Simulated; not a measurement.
C IV, 3 electrons, occupied as [He] 2s0.75 2p0.25 (fractional occupations, a model configuration). Method: scalar-relativistic Kohn-Sham, exchange-only LDA, spin-polarised, spherical densities, finite nucleus; open shells are filled with parallel spins first; Fermi nuclear charge, rms radius 2.4702 fm; computed with a radial shooting solver on a logarithmic mesh with Libxc functionals.

Unscreened Slater integrals over Kohn-Sham orbitals (eV). They are taken over the spin-up orbitals.

integral    value
F0(2p,2p)  20.678
F2(2p,2p)  9.8481
F0(2p,2s)  19.766
G1(2p,2s)  11.975
F0(2p,1s)  28.352
G1(2p,1s)  3.8617
F0(2s,2s)  19.162
F0(2s,1s)  26.809
G0(2s,1s)  2.3602
F0(1s,1s)  94.535

Derived for the open shells (J is the average intra-shell exchange parameter used in DFT+U). 2p: J = F2/5 = 1.970 eV.

Time and hardware: the calculation behind this took 0.05 s of wall time on one thread (processor not recorded).
